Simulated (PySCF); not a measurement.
H$_{3}$GeO$_{4}$, doublet, geometry from GFN2-xTB; B3LYP/6-31G run with PySCF.

A correct input:

Input for PySCF:
```python
from pyscf import gto, scf, dft

mol = gto.M(
    atom='''
O 
Ge 1 1.659255
O  2 1.780548 1 89.263171
O  2 1.712763 1 120.011788 3 110.587772
O  2 1.702599 1 118.272073 3 -112.765547
H  3 0.958618 2 116.136996 1 -47.103211
H  4 0.956279 2 116.055831 1 -38.036229
H  5 0.956549 2 116.112282 1 -150.517181
''',
    basis='6-31g',
    spin=1,
    verbose=5,
)

mf = dft.UKS(mol)
mf.xc = 'b3lyp'
mf.kernel()
```

It converges to -2379.28631 Eh.

Edit:
```diff
     spin=1,
+    max_memory=4,
 )
```

**Question.** What happens when this is run?

**Answer.** max_memory was typed in GB, but PySCF reads MB. The program accepts it and gives the same energy as the correct input, -2379.28631 Eh, so here the slip does no harm to the result. It does cost time: roughly 35 s against 15 s on shared cores.

Edit:
```diff
     basis='6-31g',
-    spin=1,
+    spin=2,
 )
```

**Question.** Predict the outcome of the edited job.

**Answer.** spin was given the multiplicity 2S+1, but PySCF reads 2S. The program stops before any SCF cycle: `RuntimeError: Electron number 67 and spin 2 are not consistent`.

Edit:
```diff
 mf = dft.UKS(mol)
-mf.xc = 'b3lyp'
+mf.xc_code = 'b3lyp'
 mf.kernel()
```

**Question.** What does the program do after this edit?

**Answer.** The functional was set on a name that is no attribute, so the default LDA ran. The run ends without an error, but with the wrong result: -2373.94870 Eh against -2379.28631 Eh for the correct input (5.34 Eh). Signs: functional in use LDA,VWN in place of b3lyp.
